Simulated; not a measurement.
Dispersion coefficients C6 (hartree bohr^6) between ground-configuration atoms and ions, from the Casimir-Polder integral (3/pi) of alpha_A(iw) alpha_B(iw). Calculated with a radial shooting solver on a logarithmic mesh with Libxc functionals: non-relativistic Kohn-Sham, PBE, spin-polarised, spherical densities, point nucleus; open shells are filled with parallel spins first (spin-orbit coupling, left out, can overturn this in heavy ions). Response by self-consistent Sternheimer equations with the Hartree and adiabatic LDA kernel. For heavy and open-shell atoms this level of theory can miss by tens of per cent.

C6     Sc3+    Mo+   Dy3+    Os+   Hs2+     Nb   Ir3+     Ga
Sc3+  5.726
Mo+   24.65  134.2
Dy3+  12.96  57.41  29.48
Os+   33.32  191.8  78.13  278.7
Hs2+  32.39  179.5  75.59  258.9  241.8
Nb    52.45  348.4  125.1  525.9  479.9   1083
Ir3+  14.05  63.23  32.01  86.38  83.34  139.7  34.81
Ga    37.70  248.7  89.97  373.6  341.4  758.7  100.5  534.1

Static polarisabilities (bohr^3): Sc3+ ([Ar]) 2.162, Mo+ ([Kr] 4d5) 20.85, Dy3+ ([Xe] 4f9) 5.365, Os+ ([Xe] 4f14 5d6 6s1) 35.32, Hs2+ ([Rn] 5f14 6d5 7s1) 30.98, Nb ([Kr] 4d4 5s1) 96.83, Ir3+ ([Xe] 4f14 5d6) 6.155, Ga ([Ar] 3d10 4s2 4p1) 63.96. The combination rule 2 Ca Cb / ((alpha_b/alpha_a) Ca + (alpha_a/alpha_b) Cb) gives 27.99 for Sc3+-Hs2+, against 32.39 from the integral.

Time and hardware: 8 timed runs behind this needed 2 to 7.6 s of wall time each (median 3.7 s), on one thread (processor not recorded).
